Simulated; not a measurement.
The numbers below are computed, except where a source is named.
All-electron atom: No V in [Rn] 5f12 (the NIST ground configuration).

Level of theory: Dirac Kohn-Sham, revPBE, spin-unpolarised, spherical densities, finite nucleus; open shells fill j = l - 1/2 first; Fermi nuclear charge, rms radius 5.9 fm (estimated from 0.836 A^(1/3) + 0.57 fm) (a radial shooting solver on a logarithmic mesh with Libxc functionals).

Energy parts (hartree):
| part | energy |
|---|---|
| total | -36757.0723 |
| kinetic | 48010.2468 |
| electron-nucleus | -97520.2198 |
| Hartree | 13335.1248 |
| exchange-correlation | -582.2242 |

Orbitals (lengths in bohr, moments of r in powers of bohr; <r^-3> diverges for s and p1/2; r(90%) holds 90 % of the orbital's charge):
| orbital | occ. | eigenvalue (hartree) | <r^-3> | <r^4> | <1/r> | r(90%) | small-component weight |
|---|---|---|---|---|---|---|---|
| 1s1/2 | 2 | -5494.759 | - | 1.108e-07 | 149.4 | 0.0218 | 1.63e-01 |
| 2s1/2 | 2 | -1070.361 | - | 0.00001418 | 38.79 | 0.0764 | 3.92e-02 |
| 2p1/2 | 2 | -1037.747 | - | 7.781e-06 | 38.91 | 0.0654 | 3.96e-02 |
| 2p3/2 | 4 | -799.4047 | 51760 | 0.00001798 | 25.71 | 0.0810 | 3.18e-02 |
| 3s1/2 | 2 | -279.9927 | - | 0.0005041 | 13.91 | 0.186 | 1.37e-02 |
| 3p1/2 | 2 | -264.6363 | - | 0.0004171 | 13.85 | 0.178 | 1.37e-02 |
| 3p3/2 | 4 | -208.2580 | 13450 | 0.0007649 | 10.34 | 0.207 | 1.14e-02 |
| 3d3/2 | 4 | -184.1477 | 2418 | 0.0004708 | 10.24 | 0.184 | 1.13e-02 |
| 3d5/2 | 6 | -173.4900 | 1739 | 0.0005551 | 9.622 | 0.191 | 1.07e-02 |
| 4s1/2 | 2 | -76.64889 | - | 0.009738 | 5.964 | 0.387 | 5.16e-03 |
| 4p1/2 | 2 | -69.41991 | - | 0.009624 | 5.863 | 0.387 | 5.07e-03 |
| 4p3/2 | 4 | -53.97868 | 3757 | 0.01640 | 4.663 | 0.441 | 4.18e-03 |
| 4d3/2 | 4 | -42.60205 | 648.4 | 0.01622 | 4.492 | 0.442 | 3.96e-03 |
| 4d5/2 | 6 | -39.89346 | 451.7 | 0.01862 | 4.272 | 0.457 | 3.76e-03 |
| 4f5/2 | 6 | -24.90408 | 118.3 | 0.01688 | 4.039 | 0.448 | 3.42e-03 |
| 4f7/2 | 8 | -24.14266 | 109.0 | 0.01802 | 3.956 | 0.455 | 3.34e-03 |
| 5s1/2 | 2 | -19.09051 | - | 0.1553 | 2.718 | 0.770 | 1.82e-03 |
| 5p1/2 | 2 | -16.05696 | - | 0.1772 | 2.608 | 0.797 | 1.72e-03 |
| 5p3/2 | 4 | -11.98627 | 983.9 | 0.3058 | 2.146 | 0.913 | 1.38e-03 |
| 5d3/2 | 4 | -7.54679 | 147.1 | 0.4574 | 1.930 | 1.01 | 1.15e-03 |
| 5d5/2 | 6 | -6.94611 | 100.3 | 0.5347 | 1.840 | 1.05 | 1.08e-03 |
| 5f5/2 | 6 | -2.01405 | 15.48 | 2.314 | 1.367 | 1.51 | 6.34e-04 |
| 5f7/2 | 6 | -1.91904 | 13.87 | 2.609 | 1.330 | 1.55 | 6.05e-04 |
| 6s1/2 | 2 | -4.03022 | - | 3.451 | 1.148 | 1.67 | 4.60e-04 |
| 6p1/2 | 2 | -3.08445 | - | 5.133 | 1.034 | 1.85 | 3.81e-04 |
| 6p3/2 | 4 | -2.39159 | 158.4 | 9.946 | 0.8453 | 2.19 | 2.72e-04 |

The highest occupied level is 5f7/2 at -52.220 eV. Summed over all electrons, <r^2> = 43.61 bohr^2, which gives a Langevin (diamagnetic) susceptibility term of -34.5 x 10^-6 cm^3/mol. For comparison, the ionisation energy in NIST's Atomic Spectra Database is 60 eV (theoretical). In exact Kohn-Sham theory the highest level is minus the ionisation energy, but local and semilocal functionals leave it too shallow, through self-interaction and a potential that decays too fast; potentials with the right tail come closer. The density falls to 0.001 e/bohr^3 at r = 3.12 bohr. The electron density at the nucleus is 1.45e+07 e/bohr^3.

Beside tabulated values, note that spin-unpolarised runs miss the spin-polarisation part of the exchange energy of open shells.

Run time: the calculation behind this took 0.25 s of wall time on one thread (processor not recorded).
